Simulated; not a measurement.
Values are calculated unless marked as measured or tabulated.
Si4+, 10 electrons, occupied as [Ne].

Level of theory: Dirac Kohn-Sham, relativistic LDA (MacDonald-Vosko exchange, VWN5 correlation), spin-unpolarised, spherical densities, finite nucleus; Fermi nuclear charge, rms radius 3.1224 fm (a radial shooting solver on a logarithmic mesh with Libxc functionals).

Energy parts (hartree):
| part | energy |
|---|---|
| total | -284.90645 |
| kinetic | 285.28503 |
| electron-nucleus | -661.22891 |
| Hartree | 109.32308 |
| exchange-correlation | -18.28566 |

Orbitals (lengths in bohr, moments of r in powers of bohr):
| orbital | occ. | eigenvalue (hartree) | <1/r> | small-component weight |
|---|---|---|---|---|
| 1s1/2 | 2 | -67.28162 | 13.59 | 2.44e-03 |
| 2s1/2 | 2 | -7.03605 | 2.588 | 3.50e-04 |
| 2p1/2 | 2 | -5.47501 | 2.489 | 3.32e-04 |
| 2p3/2 | 4 | -5.45084 | 2.476 | 3.30e-04 |

The highest occupied level is 2p3/2 at -148.32 eV. The density falls to 0.001 e/bohr^3 at r = 1.79 bohr. The electron density at the nucleus is 1879 e/bohr^3. Summed over all electrons, <r^2> = 2.928 bohr^2, which gives a Langevin (diamagnetic) susceptibility term of -2.32 x 10^-6 cm^3/mol. For comparison, the ionisation energy in NIST's Atomic Spectra Database is 166.77 eV (measured). In exact Kohn-Sham theory the highest level is minus the ionisation energy, but local and semilocal functionals leave it too shallow, through self-interaction and a potential that decays too fast; potentials with the right tail come closer.

The run behind this took 0.04 s of wall time on one thread (processor not recorded).
